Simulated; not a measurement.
Born–Oppenheimer molecular dynamics of CH$_{9}$GeN (12 atoms, charge 0, multiplicity 1). It starts at the highest image of a converged band. Of that band: Neighbouring images differ by up to 2.5 eV, so the band resolves the path poorly. A vibrational analysis at the climbing image gives one clearly imaginary mode, 988i cm⁻¹: a first-order saddle point.

Method: RKS B3LYP-D4/def2-SVP.

| Property | Result |
| --- | --- |
| ensemble | NVE (velocity Verlet) |
| time step | 0.5 fs |
| steps asked | 200 |
| starting velocities drawn for | 100 K |
| seed | 3975 |

Frames 2.5 fs apart, positions in Å, forces in eV/Å.

Velocities at 60 fs (Å/ps):

```
Ge -1.34 6.50 -1.01
C 3.76 -2.48 -8.64
H -4.48 -2.07 -4.93
H -9.32 16.79 5.28
H -15.99 -16.12 -33.00
H -3.53 5.74 -4.61
H -1.90 4.95 3.79
H -0.47 5.48 30.00
N 6.89 -27.88 14.95
H -2.09 -14.43 -2.67
H -8.32 -0.34 2.18
H 2.39 -51.17 -28.19
```

```xyz
12
Properties=species:S:1:pos:R:3:forces:R:3 time_fs=60 energy_less_start_eV=-1.215 T=1040
Ge 0.139 -0.133 0.030 0.57 -0.26 -6.73
C 0.144 0.129 1.746 -0.61 0.58 5.56
H -0.537 -0.523 2.315 0.15 0.06 0.02
H 1.140 0.089 2.200 0.02 0.02 0.05
H -0.261 1.150 1.798 0.13 0.21 0.49
H 1.165 0.894 -0.521 0.04 0.29 -0.08
H -1.198 0.277 -0.612 -0.39 0.14 0.09
H 0.532 -1.303 -0.890 -0.10 -0.19 0.13
N 0.706 -2.687 1.025 0.70 -1.15 1.12
H -0.252 -2.986 0.893 -0.54 -0.08 -0.23
H 1.169 -2.895 0.146 0.11 -0.04 -0.27
H 1.074 -3.398 1.685 -0.07 0.42 -0.15
12
Properties=species:S:1:pos:R:3:forces:R:3 time_fs=62.5 energy_less_start_eV=-1.210 T=1036
Ge 0.136 -0.117 0.025 0.51 0.04 -6.54
C 0.151 0.124 1.738 -1.19 0.46 5.43
H -0.542 -0.526 2.302 0.26 0.06 -0.01
H 1.122 0.132 2.216 0.42 0.01 0.19
H -0.297 1.121 1.732 0.09 0.53 0.75
H 1.157 0.917 -0.535 -0.03 0.21 -0.07
H -1.214 0.293 -0.600 -0.28 0.08 0.11
H 0.530 -1.300 -0.816 0.04 -0.63 -0.26
N 0.724 -2.758 1.063 -0.61 -0.52 -0.39
H -0.264 -3.022 0.882 0.46 0.16 0.17
H 1.152 -2.896 0.144 0.10 0.08 0.07
H 1.081 -3.522 1.618 0.23 -0.48 0.55
12
Properties=species:S:1:pos:R:3:forces:R:3 time_fs=65 energy_less_start_eV=-1.400 T=1183
Ge 0.133 -0.100 0.014 0.44 0.26 -5.49
C 0.153 0.121 1.757 -0.81 1.23 3.93
H -0.533 -0.527 2.290 -0.10 -0.36 0.39
H 1.126 0.174 2.243 0.19 -0.05 0.09
H -0.327 1.120 1.712 0.27 0.15 0.91
H 1.147 0.952 -0.553 -0.15 0.01 -0.01
H -1.247 0.314 -0.581 -0.01 -0.06 0.16
H 0.529 -1.331 -0.755 0.02 -0.52 -0.34
N 0.740 -2.833 1.101 -0.30 -0.81 -0.74
H -0.254 -3.050 0.882 0.49 0.05 0.41
H 1.141 -2.893 0.148 0.09 0.08 0.59
H 1.098 -3.667 1.578 -0.13 0.03 0.10
12
Properties=species:S:1:pos:R:3:forces:R:3 time_fs=67.5 energy_less_start_eV=-1.667 T=1390
Ge 0.131 -0.084 -0.001 0.42 0.05 -3.94
C 0.150 0.125 1.796 -0.37 1.47 2.23
H -0.529 -0.547 2.300 -0.11 -0.40 0.51
H 1.140 0.214 2.274 -0.25 -0.20 -0.06
H -0.342 1.128 1.745 0.30 -0.16 0.91
H 1.128 0.988 -0.572 -0.19 -0.16 0.00
H -1.280 0.331 -0.553 0.21 -0.17 0.14
H 0.528 -1.391 -0.713 -0.14 0.13 -0.13
N 0.754 -2.910 1.136 0.74 -1.14 0.02
H -0.221 -3.076 0.903 -0.53 -0.22 0.31
H 1.137 -2.886 0.183 0.37 -0.02 0.33
H 1.108 -3.810 1.544 -0.44 0.80 -0.32
12
Properties=species:S:1:pos:R:3:forces:R:3 time_fs=70 energy_less_start_eV=-1.929 T=1592
Ge 0.129 -0.068 -0.020 0.31 -0.24 -2.12
C 0.146 0.136 1.847 -0.58 0.55 0.91
H -0.528 -0.588 2.338 0.43 0.16 0.14
H 1.141 0.241 2.304 -0.17 -0.33 0.01
H -0.341 1.129 1.831 0.02 0.03 0.72
H 1.099 1.014 -0.591 -0.09 -0.17 -0.05
H -1.301 0.338 -0.516 0.22 -0.20 0.04
H 0.520 -1.444 -0.679 -0.25 0.68 0.03
N 0.772 -2.993 1.170 0.16 -0.40 0.17
H -0.212 -3.113 0.944 -0.43 -0.16 0.23
H 1.154 -2.880 0.236 0.47 -0.04 -0.10
H 1.095 -3.911 1.495 -0.09 0.11 0.01
12
Properties=species:S:1:pos:R:3:forces:R:3 time_fs=72.5 energy_less_start_eV=-2.081 T=1710
Ge 0.127 -0.051 -0.040 0.08 -0.25 -0.31
C 0.139 0.149 1.902 -0.62 -0.15 -0.25
H -0.503 -0.622 2.386 0.54 0.39 -0.05
H 1.134 0.249 2.334 0.21 -0.37 0.15
H -0.338 1.132 1.961 -0.25 0.24 0.45
H 1.065 1.032 -0.613 0.10 -0.05 -0.14
H -1.310 0.334 -0.478 0.03 -0.15 -0.12
H 0.497 -1.458 -0.645 -0.19 0.72 0.02
N 0.789 -3.077 1.206 -0.85 0.51 -0.36
H -0.225 -3.159 0.999 0.56 0.03 0.17
H 1.197 -2.876 0.288 0.08 -0.14 0.19
H 1.077 -4.008 1.447 0.30 -0.78 0.25
12
Properties=species:S:1:pos:R:3:forces:R:3 time_fs=75 energy_less_start_eV=-2.147 T=1761
Ge 0.126 -0.035 -0.061 -0.23 0.21 1.19
C 0.129 0.162 1.956 0.01 0.40 -1.01
H -0.450 -0.635 2.432 0.04 -0.08 0.09
H 1.138 0.236 2.372 0.17 -0.30 0.03
H -0.348 1.146 2.117 -0.12 -0.16 0.10
H 1.037 1.046 -0.644 0.23 0.06 -0.20
H -1.318 0.322 -0.446 -0.18 -0.06 -0.25
H 0.464 -1.433 -0.610 0.02 0.19 -0.13
N 0.804 -3.159 1.239 -0.07 -0.43 -0.04
H -0.210 -3.204 1.062 0.36 0.09 -0.10
H 1.244 -2.881 0.350 -0.26 -0.27 0.37
H 1.073 -4.140 1.410 0.03 0.35 -0.05
12
Properties=species:S:1:pos:R:3:forces:R:3 time_fs=77.5 energy_less_start_eV=-2.046 T=1683
Ge 0.124 -0.019 -0.080 -0.60 0.98 2.18
C 0.118 0.177 2.005 0.65 0.71 -1.09
H -0.393 -0.653 2.482 -0.31 -0.36 0.05
H 1.149 0.205 2.411 -0.18 -0.08 -0.23
H -0.364 1.150 2.279 0.12 -0.57 -0.30
H 1.021 1.063 -0.686 0.20 0.01 -0.14
H -1.335 0.305 -0.429 -0.18 0.01 -0.30
H 0.433 -1.397 -0.582 0.27 -0.54 -0.30
N 0.819 -3.244 1.273 0.84 -1.11 0.61
H -0.177 -3.243 1.120 -0.53 0.12 -0.32
H 1.279 -2.900 0.432 -0.15 -0.12 -0.07
H 1.072 -4.253 1.371 -0.12 0.96 -0.11
12
Properties=species:S:1:pos:R:3:forces:R:3 time_fs=80 energy_less_start_eV=-1.920 T=1586
Ge 0.121 -0.002 -0.098 -0.87 1.24 2.53
C 0.111 0.195 2.048 0.67 -0.45 -0.84
H -0.352 -0.688 2.533 -0.17 0.16 -0.42
H 1.152 0.170 2.437 -0.18 0.19 -0.30
H -0.375 1.123 2.425 0.09 -0.31 -0.51
H 1.017 1.080 -0.736 0.06 -0.14 -0.01
H -1.362 0.289 -0.430 0.05 0.02 -0.27
H 0.416 -1.390 -0.571 0.34 -0.63 -0.25
N 0.836 -3.332 1.309 -0.04 0.05 0.60
H -0.169 -3.276 1.160 -0.04 0.07 -0.20
H 1.304 -2.927 0.509 0.00 0.06 -0.31
H 1.066 -4.320 1.327 0.10 -0.26 -0.01
12
Properties=species:S:1:pos:R:3:forces:R:3 time_fs=82.5 energy_less_start_eV=-1.752 T=1456
Ge 0.118 0.016 -0.114 -0.95 0.73 2.45
C 0.107 0.211 2.088 0.54 -1.60 -1.06
H -0.321 -0.714 2.560 -0.12 0.46 -0.69
H 1.145 0.145 2.446 0.19 0.37 -0.18
H -0.382 1.080 2.541 -0.11 0.29 -0.48
H 1.016 1.090 -0.787 -0.05 -0.24 0.10
H -1.385 0.274 -0.446 0.28 0.02 -0.22
H 0.419 -1.418 -0.574 0.23 0.01 0.01
N 0.854 -3.420 1.348 -0.59 1.03 0.09
H -0.163 -3.305 1.189 0.64 -0.15 -0.01
H 1.328 -2.951 0.572 -0.14 -0.14 0.09
H 1.064 -4.399 1.281 0.09 -0.78 -0.10
12
Properties=species:S:1:pos:R:3:forces:R:3 time_fs=85 energy_less_start_eV=-1.617 T=1352
Ge 0.114 0.035 -0.127 -0.87 0.06 2.34
C 0.106 0.219 2.122 0.57 -1.33 -1.50
H -0.300 -0.717 2.549 -0.33 0.00 -0.45
H 1.149 0.143 2.445 0.35 0.43 -0.06
H -0.394 1.052 2.628 -0.08 0.39 -0.55
H 1.012 1.085 -0.832 -0.04 -0.19 0.14
H -1.393 0.260 -0.475 0.32 0.04 -0.18
H 0.436 -1.445 -0.577 0.09 0.59 0.23
N 0.869 -3.505 1.387 0.32 -0.21 -0.18
H -0.125 -3.342 1.215 0.00 -0.24 -0.01
H 1.345 -2.984 0.639 -0.06 -0.29 0.23
H 1.066 -4.512 1.230 -0.27 0.73 0.01
12
Properties=species:S:1:pos:R:3:forces:R:3 time_fs=87.5 energy_less_start_eV=-1.539 T=1291
Ge 0.110 0.053 -0.139 -0.70 -0.29 2.38
C 0.108 0.221 2.148 0.78 -0.39 -1.73
H -0.297 -0.720 2.510 -0.41 -0.50 -0.11
H 1.171 0.166 2.439 -0.03 0.35 -0.04
H -0.409 1.045 2.681 0.14 0.05 -0.76
H 1.007 1.070 -0.870 0.06 -0.02 0.10
H -1.383 0.249 -0.515 0.14 0.08 -0.16
H 0.458 -1.439 -0.567 0.03 0.69 0.28
N 0.886 -3.590 1.426 0.57 -0.63 -0.02
H -0.088 -3.393 1.241 -0.62 -0.17 -0.01
H 1.360 -3.032 0.717 0.28 -0.07 -0.06
H 1.054 -4.590 1.180 -0.24 0.89 0.12
```

Of the whole run (100 fs, mean temperature of the second half 1354 K): The conserved energy stayed within 0.067 meV per atom of its start (net change 0.03 meV per atom), so the integration is sound. The kinetic energy rose, since the run started high on the potential surface and went downhill. It ends in pieces (CH6Ge + H3N), so much of that is their flight and rotation, not heat. A run of 0.1 ps of so small a system gives no equilibrium averages. The orbitals stay closed-shell, which can raise the energy where a bond breaks towards radicals; this wasn't checked here.

Run time: 7.3 min on 2 threads of Arm Neoverse V2, with other jobs on the host, peak memory 0.23 GiB.
